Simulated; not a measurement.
Ra I, 88 electrons, occupied as [Hg] 6p5 7s2 6d1 (not the ground configuration). Calculated with a radial shooting solver on a logarithmic mesh with Libxc functionals: scalar-relativistic Kohn-Sham, r2SCAN, spin-polarised, spherical densities, finite nucleus; open shells are filled with parallel spins first (spin-orbit coupling, left out, can overturn this in heavy ions); meta-GGA in the generalised Kohn-Sham scheme; Fermi nuclear charge, rms radius 5.7211 fm.

Local quantities along the radius. ELF = 1/(1 + alpha^2) is the electron localisation function; alpha = (tau - tau_W)/tau_unif compares the Pauli kinetic energy density with that of the uniform gas (summed over spins). tau is taken from the large components.

```
   r/bohr * ELF (the largest magnitude, 1, reaches the edge; | marks zero)
0.0007958 |                                                      *
0.0009338 |                                                      *
 0.001105 |                                                      *
 0.001307 |                                                      *
 0.001546 |                                                      *
 0.001829 |                                                      *
 0.002146 |                                                      *
 0.002538 |                                                      *
 0.003003 |                                                      *
 0.003552 |                                                      *
 0.004202 |                                                      *
 0.004931 |                                                      *
 0.005833 |                                                     *
   0.0069 |                                                     *
 0.008162 |                                                    *
 0.009579 |                                                 *
  0.01133 |                                            *
   0.0134 |                                   *
  0.01586 |                         *
  0.01876 |                   *
  0.02201 |                  *
  0.02604 |                      *
   0.0308 |                              *
  0.03644 |                                     *
   0.0431 |                                        *
  0.05058 |                                      *
  0.05983 |                              *
  0.07078 |                     *
  0.08372 |                   *
  0.09904 |                          *
   0.1162 |                                   *
   0.1375 |                                      *
   0.1626 |                                *
   0.1924 |                   *
   0.2276 |                *
   0.2671 |                           *
   0.3159 |                                     *
   0.3737 |                                      *
   0.4421 |                             *
    0.523 |                  *
   0.6137 |                  *
    0.726 |                              *
   0.8588 |                                   *
    1.016 |                              *
    1.202 |                     *
     1.41 |                   *
    1.668 |                          *
    1.973 |                                *
    2.334 |                           *
     2.74 |                 *
    3.241 |           *
    3.834 |                 *
    4.535 |                            *
    5.364 |                                  *
    6.295 |                                *
    7.447 |                    *
    8.809 |      *
    10.42 |*
    12.33 *
    14.47 *
```

On this mesh the ELF has minima near r = 0.022, 0.084, 0.23, 0.52, 1.4, 3.2 bohr, which separate the shells, and maxima near 0.043 (0.74), 0.14 (0.71), 0.37 (0.70), 0.86 (0.66), 2.0 (0.59), 5.4 (0.63).

Timing: the run behind this took 0.31 s on one thread of Arm Neoverse V2. The host was shared with other jobs.
